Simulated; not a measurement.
Values are calculated unless marked as measured or tabulated.
Coulomb parameter of the 3d shell of neutral manganese in the model configuration [Ar] 3d5.5 4s1.5, as a second difference U = [E(n + 0.5) + E(n - 0.5) - 2 E(n)] / (0.5)^2 with all orbitals relaxed. "Bare": the charge of the atom changes with n. "Screened": the 4s shell takes up the change at fixed total charge, which measures U(3d,3d) + U(4s,4s) - 2 U(3d,4s). Level of theory: scalar-relativistic Kohn-Sham, PBE, spin-unpolarised, spherical densities, finite nucleus; Fermi nuclear charge, rms radius 3.7057 fm (a radial shooting solver on a logarithmic mesh with Libxc functionals). Estimate both.

Answer. U(bare) = 10.345 eV, U(screened by 4s) = 2.424 eV, against the Slater integral F0(3d,3d) = 20.067 eV with frozen orbitals. The step up makes a negative ion, whose loosely bound charge lowers the bare value.

Time and hardware: 5 timed runs behind this took 0.17 to 0.28 s of wall time each (median 0.2 s), on one thread (processor not recorded).
